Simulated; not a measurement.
Compare A (`F[SiH]1CN1CS`) with its isomer B (`FC(C=S)N[SiH3]`).

Calculated with an electronic-structure code (gas phase, PBE0-D4/def2-TZVP geometries, no zero-point term in ΔE). CCSD(T)/CBS adds triple-zeta CCSD(T) − MP2 to the extrapolated MP2 energy (def2 sets, frozen cores). DFT in def2-TZVPP. B3LYP here is the variant with VWN-RPA as its local correlation; programs differ in this. One conformer a species, not always the lowest.

(1) Which is lower in electronic energy at CCSD(T)/CBS, and by how much? (An estimate is asked.)

(2) Give E(B) − E(A) in kcal/mol with PBE0-D4, B3LYP-D4, r2SCAN-D4, B3LYP, CCSD(T)/def2-TZVPP, B2PLYP, MP2/def2-TZVPP. (An estimate is asked.)

Largest T1 diagnostic: 0.014.

Answers

(1) The calculation gave: A, by 28.9 kcal/mol.

(2) Computed: PBE0-D4 30.9, B3LYP-D4 27.2, r2SCAN-D4 30.3, B3LYP 26.4, CCSD(T)/def2-TZVPP 26.8, B2PLYP 27.4, MP2/def2-TZVPP 30.6. None reverses the order clearly.

The D4 term adds +0.8 kcal/mol with B3LYP and +0.4 kcal/mol with PBE0; it sums over pairs of atoms, weighted by their polarisabilities, and B3LYP, whose exchange is more repulsive, gets the larger term. In def2-TZVPP, CCSD(T) changes the Hartree–Fock value by +3.5 kcal/mol (the triples alone add −0.5 kcal/mol) and MP2 changes it by +7.3 kcal/mol.

Wall-clock times of runs on species here (12 atoms): PBE0-D4/def2-TZVPP single point (2 runs), 2.7 to 3.3 s each; PBE0-D4/def2-TZVP relaxation (2 runs), 32 to 56 s each. They ran on one NVIDIA H100 GPU, with 2 threads of AMD EPYC 7R13. The hosts and some GPUs were shared, and the program was a development build.
